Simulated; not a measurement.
Reactions of CH7AlBN (`CN[BH][AlH2]`).

Program: an electronic-structure code. Geometries: PBE0-D4/def2-TZVP. ΔE: electronic, gas phase. CBS: MP2 limit from def2 TZ/QZ plus the TZ coupled-cluster correction, frozen cores. This one scheme is used for every species. One conformer a species, not always the lowest.

**Question.** Order these by ΔE at CCSD(T)/CBS, lowest first. (Best estimate.)
A. `CN[BH][AlH2]` + `CC(O)O` → `CC(O)[O][AlH2]` + `BNC`
B. `CN[BH][AlH2]` + H₂ → `[BH2][AlH2]` + CH₃NH₂
C. `CN[BH][AlH2]` + H–F → `F[BH][AlH2]` + CH₃NH₂
D. `CN[BH][AlH2]` → `[BH2][AlH2]` + `C=N`
E. `CN[BH][AlH2]` + `BN[SiH2]NC` → `BNBNC` + `CN[SiH2][AlH2]`
F. `CN[BH][AlH2]` + `O[SiH2]O` → `O[SiH2][O][AlH2]` + `BNC`
G. `CN[BH][AlH2]` → `[CH3][AlH][BH]N`
H. `CN[BH][AlH2]` + `BN` → `BNBNC` + `[AlH3]`

**Answer.** F (-196.7 kJ/mol), A (-168.9 kJ/mol), H (-88.5 kJ/mol), G (-69.9 kJ/mol), E (-19.8 kJ/mol), C (+28.7 kJ/mol), B (+137.3 kJ/mol), D (+278.5 kJ/mol).

Largest T1 diagnostic: 0.014, for `F[BH][AlH2]`.

Wall times of runs on species here: PBE0-D4/def2-TZVP vibrational analysis (16 runs), 0.15 s to 4.4 min each. They ran on 2 to 4 threads of various AMD EPYC, Arm Neoverse and Intel Xeon processors (where recorded). Some shared hosts; development build.
